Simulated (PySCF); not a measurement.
# C$_{5}$H$_{4}$O$_{3}$: calculation and literature

Atom-mapped SMILES (the numbers label the heavy atoms): `[O:1]=[C:2]([OH:3])[c:4]1[cH:5][cH:6][cH:7][o:8]1` (H(Xn): hydrogen on atom n).

Published estimates (parent shift plus substituent increments) and measurements: δ 1H H(C7) 7.66; H(C5) 7.35; H(C6) 6.57 ppm (estimated from measurements, as parent shift plus tabulated substituent increment; solution, not stated per compound (mostly CDCl3 or CCl4); Pretsch, Buehlmann, Badertscher, Structure Determination of Organic Compounds, 4th ed. (2009)).

[PySCF 2.14: geometry: PBE0-D3(BJ)/def2-SVP; NMR shieldings at PBE0/pcSseg-1/GIAO; gas phase; one conformer; no relativistic terms]

Question: What does the calculation give, and how does it compare?

Answer: 
Reference values: estimated from measurements, as parent shift plus tabulated substituent increment (solution, not stated per compound (mostly CDCl3 or CCl4); Pretsch, Buehlmann, Badertscher, Structure Determination of Organic Compounds, 4th ed. (2009)).
```csv
atoms,quantity,reference,computed,"computed, scaled"
H(C7),δ 1H,7.66,7.58,7.40
H(C5),δ 1H,7.35,7.33,7.16
H(C6),δ 1H,6.57,6.64,6.50
```

Computed shifts are σ(ref) − σ with the named reference compound (TMS for H and C) calculated as an isolated molecule at the same level. The measured values may be among those fitted. Scaled to experiment by linear calibration (H and C: mostly CDCl3 data, vs TMS): 1H (scatter 0.21 ppm rms). Occasional misses reach two or three times the rms, and more in compound classes unlike the fitted ones. Hydrogens on heteroatoms aren't scaled, only referred to computed TMS.

Question: How far are the unscaled 1H shifts from the references?

Answer: Mean signed difference -0.01 ppm, mean absolute 0.06 ppm over 3 comparisons; the largest is -0.08 ppm at H(C7) (hydrogen on an aromatic CH next to the ring oxygen).

The PBE0/pcSseg-1 NMR shielding run behind this (12 atoms in its input) needed 12 s (wall time) on one thread (processor not recorded).
